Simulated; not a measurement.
Consider the ligand exchange at the Si–C bond: `S=C[SiH2]S` + dimethylamine → `CN(C)[SiH2]S` + `C=S`.

Computed with an electronic-structure code on PBE0-D4/def2-TZVP structures; ΔE is electronic, products minus reactants. CCSD(T)/CBS is the MP2 limit (def2-TZVPP, def2-QZVPP) plus CCSD(T) − MP2 in def2-TZVPP, frozen cores. This one scheme is used for every species. DFT in def2-TZVPP. B3LYP here is the variant with VWN-RPA as its local correlation; programs differ in this. One conformer a species, not always the lowest.

| level | ΔE (kcal/mol) |
| --- | --- |
| B3LYP-D4 | -13.9 |
| ωB97M-V | -14.2 |
| PBE | -11.1 |
| B3LYP | -12.6 |
| SCS-MP2/def2-TZVPP | -14.5 |
| CCSD/def2-TZVPP | -14.4 |
| MP2/def2-QZVPP | -14.5 |
| HF/CBS(def2) | -14.2 |

Task: What does CCSD(T)/CBS give? (An estimate is asked.)

Result: the program gave: -13.9 kcal/mol. The listed levels differ from it by 0.0, -0.3, 2.8, 1.3, -0.6, -0.5, -0.6, -0.3 kcal/mol.

Largest T1 diagnostic among the species: 0.016.

From PBE to PBE0 (25 % exact exchange), in def2-TZVPP and without D4, ΔE moves by −0.9 kcal/mol. The D4 term adds −1.3 kcal/mol with B3LYP and −0.8 kcal/mol with PBE0; it sums over pairs of atoms, weighted by their polarisabilities, and B3LYP, whose exchange is more repulsive, gets the larger term.

CCSD(T)/CBS has its own doubt, a few kJ/mol and more with outer-core shells, so smaller differences from it don't rank the levels.

Wall times of runs on species here (4 to 14 atoms): PBE0-D4/def2-TZVPP single point (4 runs), 0.6 to 4 s each on 2 to 4 threads; PBE0-D4/def2-TZVP vibrational analysis (3 runs), 12 s to 2.1 min each on 2 threads. They ran on Arm Neoverse V1 or Arm Neoverse V2 (where recorded). Some hosts were shared, so the times are rough. The program was a development build.
